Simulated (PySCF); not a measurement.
The aim was a calculation of CH2NO, charge -1, singlet, geometry from GFN2-xTB (a state made from the parent by changing its charge) with HF/cc-pVDZ, IEF-PCM(water) (PySCF).

The PySCF input:
```python
from pyscf import gto, scf, solvent

mol = gto.M(
    atom='''
N     0.892931   -0.771366   -0.061797
C    -0.274183   -0.220325    0.050898
O    -0.641863    0.971920    0.015273
H     1.605074   -0.042066   -0.204962
H    -1.075592   -1.011781    0.209966
''',
    basis='cc-pvdz',
    charge=-1,
    spin=0,
    verbose=4,
)

mf = scf.RHF(mol)
mf = mf.PCM()
mf.with_solvent.method = 'IEF-PCM'
mf.with_solvent.eps = 1.78
mf.kernel()
```

Output, abridged:

```
PySCF version 2.14.0

[INPUT] verbose = 4
[INPUT] num. atoms = 5
[INPUT] num. electrons = 24
[INPUT] charge = -1
[INPUT] spin (= nelec alpha-beta = 2S) = 0
[INPUT] symmetry False subgroup None
[INPUT] Mole.unit = angstrom
[INPUT] Symbol           X                Y                Z      unit          X                Y                Z       unit  Magmom
[INPUT]  1 N      0.892931000000  -0.771366000000  -0.061797000000 AA    1.687395038134  -1.457670481801  -0.116779405320 Bohr   0.0
[INPUT]  2 C     -0.274183000000  -0.220325000000   0.050898000000 AA   -0.518130778012  -0.416353908395   0.096183280288 Bohr   0.0
[INPUT]  3 O     -0.641863000000   0.971920000000   0.015273000000 AA   -1.212945279492   1.836662614987   0.028861787100 Bohr   0.0
[INPUT]  4 H      1.605074000000  -0.042066000000  -0.204962000000 AA    3.033150269660  -0.079493219156  -0.387322045943 Bohr   0.0
[INPUT]  5 H     -1.075592000000  -1.011781000000   0.209966000000 AA   -2.032574301773  -1.911988988039   0.396778235470 Bohr   0.0

nuclear repulsion = 64.1337521119715
number of shells = 21
number of NR pGTOs = 92
number of NR cGTOs = 52
basis = cc-pvdz
ecp = {}

******** <class 'pyscf.solvent._attach_solvent.PCMRHF'> ********
method = PCMRHF
initial guess = minao
damping factor = 0
level_shift factor = 0
DIIS = <class 'pyscf.scf.diis.CDIIS'>
diis_start_cycle = 1
diis_space = 8
diis_damp = 0
SCF conv_tol = 1e-09
SCF conv_tol_grad = None
SCF max_cycles = 50
direct_scf = True
direct_scf_tol = 1e-13
******** <class 'pyscf.solvent.pcm.PCM'> (In testing) ********

WARN: PCM is an experimental feature. It is still in testing.
Features and APIs may be changed in the future.

lebedev_order = 29 (302 grids per sphere)
eps = 1.78
frozen = False
Set gradient conv threshold to 3.16228e-05
Initial guess from minao.
PCM E_diel = -6.13526056936211e-05
Solvent Energy = -6.13526056936211e-05
init E= -168.615060256779
  HOMO = -0.306031964371751  LUMO = 0.101472007737061  gap/eV = 11.08875
PCM E_diel = -0.0513170670507686
Solvent Energy = -0.0513170670507686
cycle= 1 E= -168.278441965088  delta_E= 0.337  |g|= 0.712  |ddm|=  2.1
  HOMO = -0.132117420498005  LUMO = 0.324643005251989  gap/eV = 12.42908
PCM E_diel = -0.0482927866741918
Solvent Energy = -0.0482927866741918
cycle= 2 E= -168.342210627933  delta_E= -0.0638  |g|= 0.463  |ddm|= 0.833
  HOMO = -0.194145995156729  LUMO = 0.337831668555527  gap/eV = 14.47585
PCM E_diel = -0.0488077326689408
Solvent Energy = -0.0488077326689408
cycle= 3 E= -168.380453009573  delta_E= -0.0382  |g|= 0.0482  |ddm|= 0.33
  HOMO = -0.201128911443726  LUMO = 0.338067153578181  gap/eV = 14.67227
PCM E_diel = -0.0487614285919291
Solvent Energy = -0.0487614285919291
cycle= 4 E= -168.381104127535  delta_E= -0.000651  |g|= 0.0224  |ddm|= 0.0623
  HOMO = -0.198079209586983  LUMO = 0.339105667672911  gap/eV = 14.61755
PCM E_diel = -0.0487292994443053
Solvent Energy = -0.0487292994443053
cycle= 5 E= -168.38123116307  delta_E= -0.000127  |g|= 0.00358  |ddm|= 0.0275
  HOMO = -0.197906397673767  LUMO = 0.339144620343097  gap/eV = 14.61390
PCM E_diel = -0.0487241729413361
Solvent Energy = -0.0487241729413361
cycle= 6 E= -168.381237090756  delta_E= -5.93e-06  |g|= 0.00115  |ddm|= 0.00742
  HOMO = -0.198031832211491  LUMO = 0.33909860622456  gap/eV = 14.61606
PCM E_diel = -0.0487233261276614
Solvent Energy = -0.0487233261276614
cycle= 7 E= -168.381237821953  delta_E= -7.31e-07  |g|= 0.000391  |ddm|= 0.00296
  HOMO = -0.197949912805659  LUMO = 0.339126793080751  gap/eV = 14.61460
PCM E_diel = -0.048722433604864
Solvent Energy = -0.048722433604864
cycle= 8 E= -168.381237932019  delta_E= -1.1e-07  |g|= 0.000155  |ddm|= 0.00104
  HOMO = -0.197956860190319  LUMO = 0.339129062485234  gap/eV = 14.61485
PCM E_diel = -0.048722219924501
Solvent Energy = -0.048722219924501
cycle= 9 E= -168.381237951985  delta_E= -2e-08  |g|= 4.89e-05  |ddm|= 0.000453
  HOMO = -0.197952488231937  LUMO = 0.339130180040433  gap/eV = 14.61476
PCM E_diel = -0.0487221781084004
Solvent Energy = -0.0487221781084004
cycle= 10 E= -168.38123795426  delta_E= -2.28e-09  |g|= 1.18e-05  |ddm|= 0.000154
  HOMO = -0.19795261925846  LUMO = 0.33913012410167  gap/eV = 14.61477
PCM E_diel = -0.0487221929925611
Solvent Energy = -0.0487221929925611
cycle= 11 E= -168.38123795438  delta_E= -1.2e-10  |g|= 2.14e-06  |ddm|= 3.53e-05
  HOMO = -0.197952746433678  LUMO = 0.339130201916643  gap/eV = 14.61477
PCM E_diel = -0.048722196893994
Solvent Energy = -0.048722196893994
Extra cycle  E= -168.381237954382  delta_E= -1.82e-12  |g|= 1.03e-06  |ddm|= 2.97e-06
converged SCF energy = -168.381237954382
```

Problem. Why isn't this the intended calculation, and what should change?

Solution. The optical dielectric constant of water was typed for the static one. The run ends without an error, but with the wrong result: -168.38124 Eh against -168.44401 Eh for the correct input (39.39 kcal/mol). Mend: 78.3553.
```diff
 mf.with_solvent.method = 'IEF-PCM'
-mf.with_solvent.eps = 1.78
+mf.with_solvent.eps = 78.3553
 mf.kernel()
```
